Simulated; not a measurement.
A set of 12 reactions (ligand exchange), with CCSD(T)/CBS values in kJ/mol:

| reaction | ΔE |
| --- | --- |
| `F[Si](F)(Cl)[GeH3]` + `[NH2][GeH2][Cl]` → `F[Si](F)(Cl)[NH][GeH2][Cl]` + GeH₄ | -71.0 |
| `CS[SiH2][SiH2]S` + HCl → `S[SiH2]Cl` + `CS[SiH3]` | -89.6 |
| `BC1OC1=C` + `CC[SeH]` → `B[Se]CC` + `C=C1CO1` | -85.6 |
| `OB(F)[NH][AlH2]` + HCl → `[AlH2][Cl]` + `NB(O)F` | -64.5 |
| `C[Si](C)(F)F` + H₂Se → `C[Si](C)(F)[SeH]` + H–F | 91.6 |
| `[SiH3][GeH2][GaH2]` + H₂S → `[SiH3][GeH2][SH]` + `[GaH3]` | 7.5 |
| `[CH3][InH][CH3]` + HCl → `[CH3][InH][Cl]` + CH₄ | -166.6 |
| `CO[SiH](N)F` + `N[SiH](N)O` → `N[Si@H](O)N[Si@@H](N)F` + CH₃OH | 28.2 |
| `[OH][Ge][Br]` + H–F → `[F][Ge][Br]` + H₂O | -16.1 |
| `[CH3][InH][CH3]` + `O[SiH3]` → `[CH3][InH][O][SiH3]` + CH₄ | -99.5 |
| `[OH][Ge][Br]` + CH₃OH → `C[O][Ge][OH]` + HBr | 44.5 |
| `[SiH3]O[CH2][ZnH]` + `BN[SiH2]C` → `BN([SiH3])[SiH2]C` + `O[CH2][ZnH]` | 53.1 |

Calculated with an electronic-structure code (gas phase, PBE0-D4/def2-TZVP geometries, no zero-point term in ΔE). CBS: MP2 limit from def2 TZ/QZ plus the TZ coupled-cluster correction, frozen cores. This one scheme is used for every species. Functionals use def2-TZVPP. B3LYP here is the variant with VWN-RPA as its local correlation; programs differ in this. def2 core potentials past Kr. For Br, Ga, Ge, In, Se outer-core shells are correlated without core-valence functions, which leaves a few kJ/mol of doubt a bond. Scalar relativity is left out up to krypton. Each species was taken in one conformer, which may not be the lowest.

Question: Give the mean, mean absolute and largest difference (level minus CCSD(T)/CBS, kJ/mol) for: PBE-D4, r2SCAN-D4, B2PLYP, PBE, r2SCAN, PBE0, B3LYP, MP2/def2-TZVPP, SCS-MP2/def2-TZVPP, CCSD(T)/def2-TZVPP, MP2/def2-QZVPP, SCS-MP2/def2-QZVPP, MP2/CBS(def2), CCSD/CBS(def2). (An estimate is asked.)

Answer: Computed: 
```csv
level,mean,mean absolute,largest
PBE-D4,2.5,6.7,20.6
r2SCAN-D4,0.0,3.5,-8.4
B2PLYP,0.9,5.0,13.2
PBE,3.7,5.7,26.7
r2SCAN,0.3,4.1,9.8
PBE0,2.6,4.9,15.6
B3LYP,2.6,8.5,18.6
MP2/def2-TZVPP,-0.8,3.6,-7.0
SCS-MP2/def2-TZVPP,-0.7,4.5,-11.1
CCSD(T)/def2-TZVPP,1.1,3.1,5.9
MP2/def2-QZVPP,-1.6,2.5,-6.4
SCS-MP2/def2-QZVPP,-1.5,4.0,-12.2
MP2/CBS(def2),-1.9,2.7,-7.7
CCSD/CBS(def2),0.3,2.3,-5.3
```

The largest T1 diagnostic in the set is 0.015, for `C[O][Ge][OH]` (customary mark 0.02).

CCSD(T)/CBS is a level of theory with its own doubt, and the functionals carry their triple-zeta basis error, so these figures describe this set and don't rank the functionals.

Wall times of runs on species here (2 to 15 atoms): PBE-D4/def2-TZVPP single point (41 runs), 0.2 to 7 s each on 2 to 4 threads, plus one NVIDIA H100 GPU for 4 of the runs; r2SCAN-D4/def2-TZVPP single point (41 runs), 0.45 to 12 s each on 2 to 4 threads, plus one NVIDIA H100 GPU for 4 of the runs; MP2/def2-QZVPP single point (26 runs), 3.6 to 88 s each on 2 to 4 threads, plus one NVIDIA H100 GPU for 6 of the runs; PBE0-D4/def2-TZVP vibrational analysis (36 runs), 0.8 s to 3.8 min each on 2 to 4 threads, plus one NVIDIA H100 GPU for 4 of the runs. They ran on various AMD EPYC, Arm Neoverse and Intel Xeon processors (where recorded). Some hosts and some GPUs were shared, and the program was a development build.
